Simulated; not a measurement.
Values are calculated unless marked as measured or tabulated.
Mt, configuration [Rn] 5f14 6d7 7s2 (a chosen configuration; the ground configuration is not known). Level of theory: Dirac Kohn-Sham, PBE, spin-unpolarised, spherical densities, finite nucleus; open shells fill j = l - 1/2 first; Fermi nuclear charge, rms radius 6.02 fm (estimated from 0.836 A^(1/3) + 0.57 fm) (a radial shooting solver on a logarithmic mesh with Libxc functionals).

Normalised radial functions P(r) = r R(r) (large component), r in bohr:

r,5f5/2
0.0004619,0.0000
0.0007405,0.0000
0.001178,0.0000
0.001888,0.0000
0.003027,0.0000
0.004814,0.0000
0.007718,0.0002
0.01237,0.0012
0.01968,0.0056
0.03155,0.0249
0.05058,0.0957
0.08044,0.2868
0.129,0.6052
0.2068,0.6566
0.3288,-0.1161
0.5272,-1.1361
0.8452,-1.0944
1.344,-0.4506
2.155,-0.0815
3.455,-0.0054
5.495,-0.0001
8.809,0.0000

5f5/2: eigenvalue -51.483 eV, 1 radial node at r = 0.313 bohr, <r> = 0.768 bohr, 90 % of the charge inside 1.17 bohr.

The run behind this took 0.28 s of wall time on one thread (processor not recorded).
